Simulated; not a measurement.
Reactions of C$_{4}$H$_{11}$P, SMILES `CCP(C)C`.

Computed with an electronic-structure code on PBE0-D4/def2-TZVP structures; ΔE is electronic, products minus reactants. CCSD(T)/CBS is the MP2 limit (def2-TZVPP, def2-QZVPP) plus CCSD(T) − MP2 in def2-TZVPP, frozen cores. This one scheme is used for every species, atoms too. For atomizations the MP2-based limit and the directly extrapolated one differ by several kJ/mol either way, and by 10 to 25 for some Ge, Se and Sn compounds, so smaller differences from it don't rank the levels. Functionals use def2-TZVPP. Open shells (•) are unrestricted, without spin–orbit coupling. Spin–orbit coupling would lower the free atoms: a little for C. def2 core potentials past Kr. Bonds to Ge, I, Sb are less sure, by a few kJ/mol each and by 10 to 20 or more in all where they break to atoms, as the def2 sets lack core-valence functions. Scalar relativity is left out up to krypton. Each species was taken in one conformer, which may not be the lowest.

```csv
reaction,CCSD(T)/CBS(def2) (kcal/mol)
`CCP(C)C` → `C=P(C)(C)C`,25.7
`CCP(C)C` + `[OH][Sb]([F])[F]` → `C[O][Sb]([F])[F]` + `CP(C)C`,11.8
`CCP(C)C` + H₂ → `CP(C)C` + CH₄,?
`CCP(C)C` → 4 C• + 11 H• + P•,1431.3
`CCP(C)C` + `[OH][GeH]([F])[F]` → `CPC` + `CC[O][GeH]([F])[F]`,17.2
`CCP(C)C` + `[OH][AlH][I]` → `CC[O][AlH][I]` + `CPC`,?
`CCP(C)C` + `NCF` → `CCNCF` + `CPC`,11.6
`CCP(C)C` + `CB(C)[SiH3]` → `CCB(C)[SiH3]` + `CP(C)C`,1.5
`CCP(C)C` + H₂ → `CPC` + ethane,?
`CCP(C)C` → `CP(C)C` + `[CH2]` (triplet),103.2
```

(1) Fill in the missing values. (An estimate is asked.)

Largest T1 diagnostic: 0.015, for `[OH][Sb]([F])[F]`.

Answers

(1) The program gave: `CCP(C)C` + H₂ → `CP(C)C` + CH₄: -17.1 kcal/mol; `CCP(C)C` + `[OH][AlH][I]` → `CC[O][AlH][I]` + `CPC`: +16.1 kcal/mol; `CCP(C)C` + H₂ → `CPC` + ethane: -8.6 kcal/mol.

Wall times of runs on species here (2 to 16 atoms): PBE0-D4/def2-TZVPP single point (18 runs), 0.05 to 17 s each on 2 to 4 threads, plus one NVIDIA H100 GPU for 2 of the runs; PBE0-D4/def2-TZVP vibrational analysis (16 runs), 0.15 s to 4.2 min each on 2 to 4 threads, plus one NVIDIA H100 GPU for 2 of the runs. They ran on various AMD EPYC, Arm Neoverse and Intel Xeon processors (where recorded). Some hosts and some GPUs were shared, so the times are rough. The program was a development build.
